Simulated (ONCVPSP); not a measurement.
Building the ONCV potential for astatine (At) (PBE, scalar-relativistic).

Input for ONCVPSP 4.0.1:

```
# ATOM AND REFERENCE CONFIGURATION
# atsym  z   nc   nv     iexc    psfile
  At 85.00   12    3        4      upf
#
#   n    l    f
    1    0    2.00
    2    0    2.00
    2    1    6.00
    3    0    2.00
    3    1    6.00
    3    2   10.00
    4    0    2.00
    4    1    6.00
    4    2   10.00
    4    3   14.00
    5    0    2.00
    5    1    6.00
    5    2   10.00
    6    0    2.00
    6    1    4.75
#
# PSEUDOPOTENTIAL AND OPTIMIZATION
# lmax
    2
#
#   l,   rc,      ep,       ncon, nbas, qcut
    0    1.80    0.00    3    6    3.30
    1    2.00    0.00    3    7    4.00
    2    1.35    0.00    4    9   14.10
#
# LOCAL POTENTIAL
# lloc, lpopt,  rc(5),   dvloc0
    4    5    1.05    6.00
#
# VANDERBILT-KLEINMAN-BYLANDER PROJECTORs
# l, nproj, debl
    0    2    1.40
    1    2    1.60
    2    2    2.80
#
# MODEL CORE CHARGE
# icmod, fcfact, rcfact
    3    5.25    1.30
#
# LOG DERIVATIVE ANALYSIS
# epsh1, epsh2, depsh
   -3.00    5.00    0.02
#
# OUTPUT GRID
# rlmax, drl
    6.00    0.01
#
# TEST CONFIGURATIONS
# ncnf
    4
# nvcnf
#   n    l    f
    3
    5    2   10.00
    6    0    2.00
    6    1    5.00
#
    3
    5    2   10.00
    6    0    2.00
    6    1    4.00
#
    3
    5    2   10.00
    6    0    2.00
    6    1    3.00
#
    3
    5    2   10.00
    6    0    1.00
    6    1    5.00
#
```

Command:

```bash
oncvpsp.x < At.dat > At.out
```

Output (shortened: citation, most of the input echo, consistency checks and plot data are left out):

```
ONCVPSP  (Optimized Norm-Conservinng Vanderbilt PSeudopotential)
scalar-relativistic version 4.0.1

#   n    l    f        energy (Ha)
    1    0    2.00    -3.5259864E+03
    2    0    2.00    -6.3927812E+02
    2    1    6.00    -5.4350765E+02
    3    0    2.00    -1.5603531E+02
    3    1    6.00    -1.2887542E+02
    3    2   10.00    -1.0249759E+02
    4    0    2.00    -3.6811332E+01
    4    1    6.00    -2.7920209E+01
    4    2   10.00    -1.8037235E+01
    4    3   14.00    -7.2257117E+00
    5    0    2.00    -6.9327955E+00
    5    1    6.00    -4.3714602E+00
    5    2   10.00    -1.5340025E+00
    6    0    2.00    -7.8637477E-01
    6    1    4.75    -3.1337844E-01

Reference configufation results
  iterations    25
  all-electron total energy (Ha)   -2.28678558D+04

Begin loop to  construct optimized pseudo wave functions
and semi-local pseudopoentials for all angular momenta

   Wellstate for l =  0  n =  7
     eigenvalue =   0.6136
     asymptotic potential =   1.1136
     half-point radius =  3.4123

Calculating optimized projector #   1

 for l=   0

    Fraction of norm inside rc  0.446395
    Optimizing pswf for qcut=   3.30 a_B^-1,  ecut=   5.43 Ha
    Residual kinetic energy error=  1.22D-02 Ha

    Energy error per electron        Cutoff
         Ha          eV             Ha
         0.01000     0.27211        5.78
         0.00100     0.02721       23.65
         0.00010     0.00272       39.84
         0.00001     0.00027       79.37

Calculating optimized projector #   2

 for l=   0

    Fraction of norm inside rc  0.156516
    Optimizing pswf for qcut=   3.30 a_B^-1,  ecut=   5.43 Ha
    Residual kinetic energy error=  1.80D-02 Ha

    Energy error per electron        Cutoff
         Ha          eV             Ha
         0.01000     0.27211        6.01
         0.00100     0.02721       17.67
         0.00010     0.00272       42.58
         0.00001     0.00027       84.43

   Wellstate for l =  1  n =  7
     eigenvalue =   1.2866
     asymptotic potential =   1.7866
     half-point radius =  3.2592

Calculating optimized projector #   1

 for l=   1

    Fraction of norm inside rc  0.280619
    Optimizing pswf for qcut=   4.00 a_B^-1,  ecut=   8.00 Ha
    Residual kinetic energy error=  4.07D-04 Ha

    Energy error per electron        Cutoff
         Ha          eV             Ha
         0.01000     0.27211        4.45
         0.00100     0.02721        7.09
         0.00010     0.00272       14.82
         0.00001     0.00027       38.64

Calculating optimized projector #   2

 for l=   1

    Fraction of norm inside rc  0.223549
    Optimizing pswf for qcut=   4.00 a_B^-1,  ecut=   8.00 Ha
    Residual kinetic energy error=  2.57D-03 Ha

    Energy error per electron        Cutoff
         Ha          eV             Ha
         0.01000     0.27211        6.72
         0.00100     0.02721       13.33
         0.00010     0.00272       55.91

   Wellstate for l =  2  n =  7
     eigenvalue =   1.2660
     asymptotic potential =   1.7660
     half-point radius =  4.2812

Calculating optimized projector #   1

 for l=   2

    Fraction of norm inside rc  0.750826
    Optimizing pswf for qcut=  14.10 a_B^-1,  ecut=  99.43 Ha
    Residual kinetic energy error=  7.67D-09 Ha

    Energy error per electron        Cutoff
         Ha          eV             Ha
         0.01000     0.27211       23.59
         0.00100     0.02721       37.67
         0.00010     0.00272       56.68
         0.00001     0.00027       67.49

Calculating optimized projector #   2

 for l=   2

    Fraction of norm inside rc  0.043589
    Optimizing pswf for qcut=  14.10 a_B^-1,  ecut=  99.43 Ha
    Residual kinetic energy error=  7.87D-10 Ha

    Energy error per electron        Cutoff
         Ha          eV             Ha
         0.01000     0.27211       19.99
         0.00100     0.02721       26.46
         0.00010     0.00272       49.31
         0.00001     0.00027       63.50

Construct Vanderbilt / Kleinmman-Bylander projectors

B matrix Hermiticity error, ll=   0
   1   2    1.6558E-04

  Orthonormal projector coefficients  1.1528E+01  1.4181E+00

B matrix Hermiticity error, ll=   1
   1   2    1.5541E-04

  Orthonormal projector coefficients  7.8133E+00  8.2535E-01

B matrix Hermiticity error, ll=   2
   1   2   -4.2927E-04

  Orthonormal projector coefficients  4.9278E+00  4.1636E-01

Model core correction analysis
  based on d2Exc/dn_idn_j

d2excae - all-electron derivatives

   -2.198184D-02   -8.520681D-03   -3.557327D-03
   -8.520434D-03   -2.231393D-02   -1.684751D-02
   -3.557212D-03   -1.684723D-02   -1.973083D-02

d2excps - pseudofunction derivatives with no core correction

   -3.379617D-02   -1.103141D-02   -4.391106D-03
   -1.103117D-02   -2.282892D-02   -1.732644D-02
   -4.391027D-03   -1.732625D-02   -1.987441D-02

rms 2nd derivative error    4.140867E-03

rmatch, rhocmatch    0.9517   13.5355

Teter function model core charge with specified parameters

d2excps - pseudofunction derivatives with core correction

   -2.391333D-02   -1.009894D-02   -4.228387D-03
   -1.009871D-02   -2.258543D-02   -1.726720D-02
   -4.228307D-03   -1.726692D-02   -1.986041D-02

rms 2nd derivative error    1.057037E-03

Pseudoatom total energy  -96.028934

Diagnostic tests using Vanderbilt-Kleinman-Bylander pseudopotentials
  1 or more projectors used as specified by nproj input data

   l    rcore       rmatch      e in        delta e   norm test  slope test

   0   1.8050380   1.8598429  -0.7863748   0.0000616   1.0000790   1.0005021
   0   1.8050380   1.8598429   0.6136252   0.0001662   1.0002955   1.0002955

   1   2.0102497   2.0712853  -0.3133784   0.0000125   1.0000390   0.9996592
   1   2.0102497   2.0712853   1.2866216   0.0002025   1.0002475   1.0002475

   2   1.3545133   1.3956393  -1.5340025  -0.0000029   1.0002158   1.0002533
   2   1.3545133   1.3956393   1.2659975   0.0000673   1.0005653   1.0005653

 Testing for bound ghosts
   n   l    E NL Schr. Eq   E Basis Diag.   E Cutoff

       0                       -6.576397     38.46  WARNING - GHOST(-)
   1   0       -0.786313       -0.785424     38.46

       1                       -1.028641     54.53  WARNING - GHOST(-)
   2   1       -0.313366       -0.308010     54.53

   3   2       -1.534005       -1.533804    241.90

 Testing for highly-localized positive-energy ghosts
       l    <radius>/rc     E Basis Diag.   E Cutoff

Test configuration 0

   n   l     f        eae           eps        diff
   1   0  2.0000-3525.98644153
   2   0  2.0000 -639.27811507
   2   1  6.0000 -543.50764672
   3   0  2.0000 -156.03530683
   3   1  6.0000 -128.87541568
   3   2 10.0000 -102.49759132
   4   0  2.0000  -36.81133171
   4   1  6.0000  -27.92020903
   4   2 10.0000  -18.03723534
   4   3 14.0000   -7.22571167
   5   0  2.0000   -6.93279553
   5   1  6.0000   -4.37146018
   5   2 10.0000   -1.53400254   -1.53400547   -2.93D-06
   6   0  2.0000   -0.78637477   -0.78631319    6.16D-05
   6   1  4.7500   -0.31337844   -0.31336598    1.25D-05

    Total energies and differences
      AE_ref= -2.28678558D+04  AE_tst= -2.28678558D+04  dif=  0.00D+00
      PS_ref= -9.60289341D+01  PS_tst= -9.60289341D+01  dif= -2.42D-13
      PSP excitation error=  2.42D-13

Test configuration 1

   n   l     f        eae           eps        diff
   1   0  2.0000-3525.90782463
   2   0  2.0000 -639.19967715
   2   1  6.0000 -543.42919393
   3   0  2.0000 -155.95694327
   3   1  6.0000 -128.79705106
   3   2 10.0000 -102.41922973
   4   0  2.0000  -36.73302083
   4   1  6.0000  -27.84190442
   4   2 10.0000  -17.95893962
   4   3 14.0000   -7.14742611
   5   0  2.0000   -6.85467115
   5   1  6.0000   -4.29337083
   5   2 10.0000   -1.45614503   -1.45649588   -3.51D-04
   6   0  2.0000   -0.71198927   -0.71195772    3.16D-05
   6   1  5.0000   -0.24501323   -0.24499295    2.03D-05

    Total energies and differences
      AE_ref= -2.28678558D+04  AE_tst= -2.28679255D+04  dif= -6.97D-02
      PS_ref= -9.60289341D+01  PS_tst= -9.60986781D+01  dif= -6.97D-02
      PSP excitation error=  2.92D-05

Test configuration 2

   n   l     f        eae           eps        diff
   1   0  2.0000-3526.24160314
   2   0  2.0000 -639.53243997
   2   1  6.0000 -543.76203801
   3   0  2.0000 -156.28927507
   3   1  6.0000 -129.12938795
   3   2 10.0000 -102.75155250
   4   0  2.0000  -37.06503413
   4   1  6.0000  -28.17387823
   4   2 10.0000  -18.29086013
   4   3 14.0000   -7.47928681
   5   0  2.0000   -7.18556104
   5   1  6.0000   -4.62401793
   5   2 10.0000   -1.78542572   -1.78404418    1.38D-03
   6   0  2.0000   -1.02410214   -1.02392612    1.76D-04
   6   1  4.0000   -0.53167626   -0.53169021   -1.39D-05

    Total energies and differences
      AE_ref= -2.28678558D+04  AE_tst= -2.28675402D+04  dif=  3.16D-01
      PS_ref= -9.60289341D+01  PS_tst= -9.57131885D+01  dif=  3.16D-01
      PSP excitation error= -1.56D-04

Test configuration 3

   n   l     f        eae           eps        diff
   1   0  2.0000-3526.62044434
   2   0  2.0000 -639.90940114
   2   1  6.0000 -544.13914219
   3   0  2.0000 -156.66541261
   3   1  6.0000 -129.50553268
   3   2 10.0000 -103.12767897
   4   0  2.0000  -37.44053112
   4   1  6.0000  -28.54929243
   4   2 10.0000  -18.66616850
   4   3 14.0000   -7.85447894
   5   0  2.0000   -7.55881277
   5   1  6.0000   -4.99670700
   5   2 10.0000   -2.15545768   -2.15142428    4.03D-03
   6   0  2.0000   -1.36852971   -1.36810418    4.26D-04
   6   1  3.0000   -0.84792183   -0.84793000   -8.17D-06

    Total energies and differences
      AE_ref= -2.28678558D+04  AE_tst= -2.28668529D+04  dif=  1.00D+00
      PS_ref= -9.60289341D+01  PS_tst= -9.50255083D+01  dif=  1.00D+00
      PSP excitation error= -5.22D-04

Test configuration 4

   n   l     f        eae           eps        diff
   1   0  2.0000-3526.30764128
   2   0  2.0000 -639.59733014
   2   1  6.0000 -543.82676187
   3   0  2.0000 -156.35473269
   3   1  6.0000 -129.19481951
   3   2 10.0000 -102.81691528
   4   0  2.0000  -37.13056634
   4   1  6.0000  -28.23931803
   4   2 10.0000  -18.35618891
   4   3 14.0000   -7.54458069
   5   0  2.0000   -7.24980943
   5   1  6.0000   -4.68734096
   5   2 10.0000   -1.84412809   -1.84553568   -1.41D-03
   6   0  1.0000   -1.06079535   -1.06107354   -2.78D-04
   6   1  5.0000   -0.55802765   -0.55784077    1.87D-04

    Total energies and differences
      AE_ref= -2.28678558D+04  AE_tst= -2.28670427D+04  dif=  8.13D-01
      PS_ref= -9.60289341D+01  PS_tst= -9.52154162D+01  dif=  8.14D-01
      PSP excitation error= -3.74D-04
```

Note: ghosts flagged at negative energy: s at -179.0 eV, p at -28.0 eV; no localised positive-energy state flagged. A true bound ghost makes a file unfit for plane-wave use.

The run took about 4.5 s on one core of a shared server CPU.
